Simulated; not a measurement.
Values are calculated unless marked as measured or tabulated.
All-electron atom: Fm53+ in [Kr] 4d10 4f1 (the NIST ground configuration). Code: a radial shooting solver on a logarithmic mesh with Libxc functionals. Model: Dirac Kohn-Sham, PBE, spin-unpolarised, spherical densities, finite nucleus; open shells fill j = l - 1/2 first; Fermi nuclear charge, rms radius 5.89 fm (estimated from 0.836 A^(1/3) + 0.57 fm).

Normalised radial functions P(r) = r R(r) (large component), r in bohr:

```
   r/bohr * 3d5/2, o 4f5/2 (the largest magnitude, 2.91, reaches the edge; | marks zero, & curves that meet)
0.0005648 &
0.0007179 &
0.0009127 &
 0.001151 &
 0.001463 &
  0.00186 &
 0.002365 &
 0.003006 &
 0.003821 &
 0.004819 &
 0.006127 &
 0.007788 o*
 0.009901 o*
  0.01259 o *
    0.016 o  *
  0.02034 o     *
  0.02565 o        *
  0.03261 |o             *
  0.04146 | o                    *
   0.0527 |   o                            *
    0.067 |      o                                    *
  0.08517 |           o                                       *
   0.1074 |                  o                                   *
   0.1365 |                           o                     *
   0.1736 |                                   o*
   0.2207 |                     *                 o
   0.2805 |        *                           o
   0.3566 |  *                      o
   0.4497 |*             o
   0.5717 *     o
   0.7268 *o
   0.9239 &
```

3d5/2: eigenvalue -7046.2 eV, 0 radial nodes, <r> = 0.126 bohr, 90 % of the charge inside 0.193 bohr. 4f5/2: eigenvalue -2948.2 eV, 0 radial nodes, <r> = 0.259 bohr, 90 % of the charge inside 0.385 bohr.

Time and hardware: the calculation behind this took 0.11 s on one thread (processor not recorded).
